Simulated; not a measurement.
Consider the ligand exchange at the In–C bond: `C=C[CH2][InH][Cl]` + NH₃ → `[NH2][InH][Cl]` + propene.

Calculated with an electronic-structure code (gas phase, PBE0-D4/def2-TZVP geometries, no zero-point term in ΔE). CCSD(T)/CBS is the MP2 limit (def2-TZVPP, def2-QZVPP) plus CCSD(T) − MP2 in def2-TZVPP, frozen cores. This one scheme is used for every species. DFT in def2-TZVPP. B3LYP here is the variant with VWN-RPA as its local correlation; programs differ in this. HSE06 is defined as in plane-wave codes. def2 core potentials past Kr. For In outer-core shells are correlated without core-valence functions, which leaves a few kJ/mol of doubt a bond. One conformer a species, not always the lowest.

`C=C[CH2][InH][Cl]`:

Z-matrix (Å, degrees):
```
C
C 1 1.482
In 1 2.159 2 104.6
H 1 1.090 2 112.7 3 118.9
H 1 1.091 2 112.5 3 -116.2
C 2 1.332 1 125.7 3 -100.8
H 2 1.089 1 115.7 3 77.0
Cl 3 2.356 1 109.8 2 -69.4
H 3 1.708 1 136.7 2 104.2
H 6 1.086 2 121.7 1 -2.3
H 6 1.083 2 121.2 1 178.5
```

NH₃:

Z-matrix (Å, degrees):
```
N
H 1 1.013
H 1 1.013 2 107.1
H 1 1.013 2 107.1 3 -114.5
```

`[NH2][InH][Cl]`:

Z-matrix (Å, degrees):
```
N
In 1 1.995
H 1 1.008 2 118.5
H 1 1.007 2 121.6 3 -144.3
Cl 2 2.339 1 109.2 3 -17.1
H 2 1.693 1 131.5 3 168.1
```

`C=CC`:

Z-matrix (Å, degrees):
```
C
C 1 1.490
H 1 1.095 2 111.0
H 1 1.095 2 111.0 3 118.3
H 1 1.092 2 111.5 3 -120.8
C 2 1.325 1 125.1 3 120.8
H 2 1.088 1 116.2 3 -59.2
H 6 1.084 2 121.6 1 -180.0
H 6 1.086 2 121.4 1 0.0
```

```tsv
level	ΔE (kcal/mol)	difference from CCSD(T)/CBS
B3LYP-D4	-5.6	0.1
HSE06-D4	-4.8	0.9
PBE	-5.5	0.2
B3LYP	-7.2	-1.5
r2SCANh	-6.0	-0.3
HF/def2-SVP	-8.9	-3.2
CCSD(T)/def2-TZVPP	-5.7	0.0
HF/def2-QZVPP	-9.7	-4.0
MP2/def2-QZVPP	-4.9	0.8
CCSD/CBS(def2)	-6.3	-0.6
CCSD(T)/CBS	-5.7	0
```

Largest T1 diagnostic among the species: 0.014.

At CCSD(T), def2-SVP lies −1.8 kcal/mol from the extrapolated value and def2-TZVPP +0.0 kcal/mol. Leaving LDA and LC-ωPBE aside and taking each functional with its dispersion term where it has one, the values, not all of them listed here, spread over 3.3 kcal/mol, from CAM-B3LYP-D4 to revPBE-D4. From BLYP to BHLYP (50 % exact exchange), in def2-TZVPP and without D4, ΔE moves by −0.9 kcal/mol.

CCSD(T)/CBS has its own doubt, a few kJ/mol and more with outer-core shells, so smaller differences from it don't rank the levels.

Wall-clock times of runs on species here (4 to 11 atoms): revPBE-D4/def2-TZVPP single point (4 runs), 0.56 to 3 s each on 2 to 4 threads; PBE-D4/def2-TZVPP single point (4 runs), 1.1 to 4.2 s each on 2 to 4 threads; PBE0-D4/def2-TZVPP single point (4 runs), 0.46 to 4.5 s each on 2 to 4 threads; CCSD(T)/def2-QZVPP single point, 10 s on 2 threads; PBE0-D4/def2-TZVP relaxation (4 runs), 2.4 s to 2.8 min each on 2 to 4 threads; PBE0-D4/def2-TZVP vibrational analysis (4 runs), 7.5 s to 4 min each on 2 to 4 threads. They ran on AMD EPYC 7R13 or Arm Neoverse V1 (where recorded). Some hosts were shared with other jobs. The program was a development build.
